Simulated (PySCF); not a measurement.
C₄H₇FSi, SMILES [C@@]1(CC=C1)([SiH3])F. Heavy atoms are numbered as in [F:1][C@:2]1([SiH3:3])[CH:4]=[CH:5][CH2:6]1. Hydrogens are named by the atom that carries them.

Coordinates come from a PBE0-D3(BJ)/def2-SVP optimisation. The structure was generated by enumeration; whether it is a known compound was not checked.

The numbers are results of PBE/def2-TZVP run with PySCF, not measurements.

ESP charges are fitted to the potential on shells at 1.4 to 2.0 van der Waals radii. Atomic charges (e), one atom of each kind:

```
atom        Löwdin  meta-Löwdin  Mulliken    IAO  ESP fit
----------  ------  -----------  --------  -----  -------
F1            0.14        -0.30       [?]  -0.31    -0.24
C2           -0.45         0.10       [?]   0.06     0.44
Si3 (SiH3)    0.29         0.41      0.07   0.54    -0.02
C4 (CH)      -0.12        -0.15     -0.20  -0.17    -0.37
C5 (CH)      -0.12        -0.10     -0.14  -0.13    -0.01
C6 (CH2)     -0.20        -0.22       [?]  -0.28    -0.33
H on Si3     -0.02        -0.08     -0.02  -0.11    -0.02
H on C4       0.13         0.12      0.11   0.15     0.19
H on C5       0.13         0.12       [?]   0.15     0.12
H on C6       0.15         0.13       [?]   0.16     0.14
```

What belongs in the gaps? (An estimate is asked for; the answer gives what the named calculation found.)


- F1, Mulliken: -0.20
- C2, Mulliken: 0.25
- C6 (CH2), Mulliken: -0.16
- H on C5, Mulliken: 0.11
- H on C6, Mulliken: 0.10

Computed Mayer and Wiberg (Löwdin basis) orders of the bonds:
| bond | Mayer | Wiberg |
|---|---|---|
| F1–C2 | 1.02 | 1.61 |
| C2–Si3 | 0.97 | 1.03 |
| C2–C4 | 0.96 | 1.16 |
| C4–C5 | 1.76 | 1.93 |
| C2–C6 | 0.98 | 1.07 |
| C5–C6 | 1.05 | 1.20 |
